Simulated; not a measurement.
Start from `SC[SiH2][SbH2]` and change one atom or group to get `ClC[SiH2][SbH2]`.

PBE0-D4/def2-TZVP geometries, multiplicity 1. Each molecule was computed in one conformer, which needn't be the lowest.

Elements past krypton have def2 core potentials.  Spin–orbit coupling is left out; it splits and shifts lone-pair levels of the heavy atoms by tenths of an eV.

```json
{"property": "HOMO–LUMO gap (B3LYP/def2-TZVPP) / eV", "`SC[SiH2][SbH2]`": "5.84"}
{"property": "HOMO–LUMO gap (PBE/def2-TZVPP) / eV", "`SC[SiH2][SbH2]`": "4.38"}
{"property": "size of the dipole moment (B3LYP/def2-TZVPP) / D", "`SC[SiH2][SbH2]`": "0.96"}
{"property": "size of the dipole moment (PBE/def2-TZVPP) / D", "`SC[SiH2][SbH2]`": "0.91"}
{"property": "HOMO–LUMO gap (ωB97M-V/def2-TZVPP) / eV", "`SC[SiH2][SbH2]`": "9.95"}
{"property": "LUMO energy (B3LYP/def2-TZVPP) / eV", "`SC[SiH2][SbH2]`": "-0.61"}
```

(1) Give the same properties after the change, and the shifts. (An estimate is asked.)

Answers

(1) The calculation gave: 
```
                                        property  `ClC[SiH2][SbH2]`  shift
           HOMO–LUMO gap (B3LYP/def2-TZVPP) / eV               6.47   0.63
             HOMO–LUMO gap (PBE/def2-TZVPP) / eV               5.15   0.77
size of the dipole moment (B3LYP/def2-TZVPP) / D               1.49   0.53
  size of the dipole moment (PBE/def2-TZVPP) / D               1.38   0.47
         HOMO–LUMO gap (ωB97M-V/def2-TZVPP) / eV              10.46   0.51
             LUMO energy (B3LYP/def2-TZVPP) / eV              -0.62  -0.01
```

Dipoles are sizes alone; their direction can turn.

B3LYP here is the variant with VWN-RPA as its local correlation; programs differ in this.

Positive LUMOs are unbound, so they and the gaps depend on the basis.

Wall times of runs on species here (10 to 11 atoms): PBE0-D4/def2-TZVPP single point (2 runs), 4.1 s each; wB97M-V/def2-TZVPP single point (2 runs), 15 s each; PBE0-D4/def2-TZVP relaxation (2 runs), 30 to 36 s each. They ran on 4 threads of Arm Neoverse V1. The hosts were shared with other jobs. The program was a development build.
